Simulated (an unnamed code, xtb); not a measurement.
Pulling on the Se1–H2 bond in hydrogen selenide (SMILES [SeH2]) (multiplicity 1 held, fragments rigid). Energies count from the point at 1.470 Å.
Geometry at that point (charge 0, multiplicity 1):
```tsv
atom	x (Å)	y (Å)	z (Å)
Se	0.0001	0.0571	0.0025
H	-1.0525	-0.9689	-0.0382
H	1.0502	-0.9711	-0.0464
```

```
level                                  energy at R = 4.705 Å (kcal/mol)  cost
-------------------------------------  --------------------------------  ----
GFN2-xTB                                                          84.07     -
R-HF/cc-pVDZ                                                     176.97     -
U-HF/cc-pVDZ                                                      58.82     -
R-MP2/cc-pVDZ                                                     95.76     -
U-MP2/cc-pVDZ                                                     77.48     -
R-SCS-MP2/cc-pVDZ                                                 80.06     -
U-SCS-MP2/cc-pVDZ                                                 78.51     -
R-CCSD/cc-pVDZ                                                    88.98     -
U-CCSD/cc-pVDZ                                                    79.05     -
R-CCSD(T)/cc-pVDZ                                                 72.90     -
U-CCSD(T)/cc-pVDZ                                                 79.71     -
R-CCSDT/cc-pVDZ                                                   79.97     -
R-CCSDT(Q)/cc-pVDZ                                                79.67     -
CASSCF(4,3)/cc-pVDZ                                               71.93     -
SC-NEVPT2 on CASSCF(4,3)/cc-pVDZ                                  77.12    ×1
FIC-NEVPT4(SD) on CASSCF(4,3)/cc-pVDZ                             79.08    ×1
FIC-MRCISD on CASSCF(4,3)/cc-pVDZ                                 79.03     -
FIC-MRCISD+Q on CASSCF(4,3)/cc-pVDZ                               79.60    ×1
```

The rows run from 58.82 (U-HF/cc-pVDZ) to 176.97 kcal/mol (R-HF/cc-pVDZ). In cc-pVDZ the value moves R-HF 176.97, R-MP2 95.76, R-CCSD 88.98, R-CCSD(T) 72.90, a shift of -104.07 from R-HF to R-CCSD(T). At this long bond R-CCSD ends too high and R-CCSD(T) too low, beside 79.67 from R-CCSDT(Q) and 79.60 from FIC-MRCISD+Q: this is a failure of these two levels on a closed-shell reference, and neither value is the bond's true energy.

Restricted levels (R-, RO-) in cc, def2 and unpolarised 6-31G sets keep to the state of the molecule at rest. U- levels take the lowest unrestricted solution at each point, which mixes spins at long bonds. Active spaces are followed from a long bond inwards. Curves can end on different states.

Frozen-core correlation. Filled d and f shells under p-block atoms count as core.

Doubts at one or more of the structures used: a restricted determinant that unrestricted orbitals would lower (R-HF/cc-pVDZ, R-MP2/cc-pVDZ, R-SCS-MP2/cc-pVDZ, R-CCSD/cc-pVDZ, R-CCSD(T)/cc-pVDZ, R-CCSDT/cc-pVDZ, R-CCSDT(Q)/cc-pVDZ); a spin-contaminated determinant (U-HF/cc-pVDZ, U-MP2/cc-pVDZ, U-SCS-MP2/cc-pVDZ, U-CCSD/cc-pVDZ, U-CCSD(T)/cc-pVDZ); other coupled-cluster roots lie near (R-CCSD/cc-pVDZ, R-CCSD(T)/cc-pVDZ, R-CCSDT/cc-pVDZ, R-CCSDT(Q)/cc-pVDZ); active orbitals that take no part (CASSCF(4,3)/cc-pVDZ, SC-NEVPT2 on CASSCF(4,3)/cc-pVDZ, FIC-NEVPT4(SD) on CASSCF(4,3)/cc-pVDZ, FIC-MRCISD on CASSCF(4,3)/cc-pVDZ, FIC-MRCISD+Q on CASSCF(4,3)/cc-pVDZ).

Codes used: unnamed code; xtb for the GFN methods. Each number belongs to the level named beside it. The GFN methods have no spin term and hold the electronic entropy of 300 K.

Costs are rough ratios of core time to FIC-NEVPT4(SD) on CASSCF(4,3)/cc-pVDZ (about 1.7 s over the structures, on one shared machine); a dash marks a level with no comparable run of its own.
